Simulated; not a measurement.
Results of a calculation; reference values are marked as such.
The neptunium ion Np67+, 26 electrons, occupied as [Ar] 3d8. Level of theory: scalar-relativistic Kohn-Sham, PBE, spin-polarised, spherical densities, point nucleus; open shells are filled with parallel spins first (spin-orbit coupling, left out, can overturn this in heavy ions) (a radial shooting solver on a logarithmic mesh with Libxc functionals).

Unscreened Slater integrals over Kohn-Sham orbitals (cm^-1). They are taken over the spin-up orbitals.

F0(3d,3d): 1524200
F2(3d,3d): 785390
F4(3d,3d): 507470
F0(3d,3p): 1423400
F2(3d,3p): 683710
G1(3d,3p): 736050
G3(3d,3p): 491030
F0(3d,3s): 1440900
G2(3d,3s): 603150
F0(3p,3p): 1366500
F2(3p,3p): 680520
F0(3p,3s): 1378300
G1(3p,3s): 899590
F0(3s,3s): 1393400

Derived for the open shells (J is the average intra-shell exchange parameter used in DFT+U). 3d: Racah B = F2/49 - 5 F4/441 = 10270 cm^-1, C = 35 F4/441 = 40280 cm^-1, C/B = 3.92, F4/F2 = 0.646, J = (F2 + F4)/14 = 92350 cm^-1.

Timing: the run behind this took 0.2 s of wall time on one thread (processor not recorded).
